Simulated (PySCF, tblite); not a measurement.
Compound: CH11ClGeSi3.
Structure used (GFN2-xTB), in Å, numbered top down from 1:
```
atom  x, y, z in Å
Si1    2.0512   -1.3899   -0.9671
Si2    1.2042   -0.9178    1.1428
Si3    0.2295    1.1923    1.3132
Ge4   -1.2025    1.6239   -0.5087
C5    -2.1155   -0.0475   -1.0945
Cl6   -2.6877   -0.8716    0.3778
H7     3.1909   -0.5295   -1.2938
H8     2.4999   -2.7723   -1.1397
H9     1.0471   -1.1457   -2.0105
H10    2.2728   -1.0202    2.1509
H11    0.2395   -1.9465    1.5576
H12   -0.5555    1.4446    2.5267
H13    1.2372    2.2628    1.2956
H14   -0.6147    2.1765   -1.7957
H15   -2.3558    2.5746   -0.2690
H16   -1.4589   -0.7460   -1.6081
H17   -2.9887    0.1243   -1.7183
```

Jobs on this species (17 atoms, 108 electrons) with PySCF (density fitting) and tblite. Hardware of each: an Arm Neoverse N1 with one thread, no GPU, shared host. The host was shared with other jobs, so the times are rough.

```
level and settings                                                                                                  work  basis functions  SCF cycles  wall time
          GFN2-xTB                                                                         Hessian by finite differences                –           –          –
     PBE0/pcSseg-1                            shieldings, charges and field gradients, density and orbital grids written              209          11       86 s
          GFN2-xTB                                                                                     L-BFGS relaxation                –           –          –
 wB97X-D/def2-SVPD  8 singlets by full TDDFT, 3 Tamm–Dancoff triplets, polarisability, density and orbital grids written              245          12    2.5 min
```

Problem. Fill in the missing figures.

Solution. 
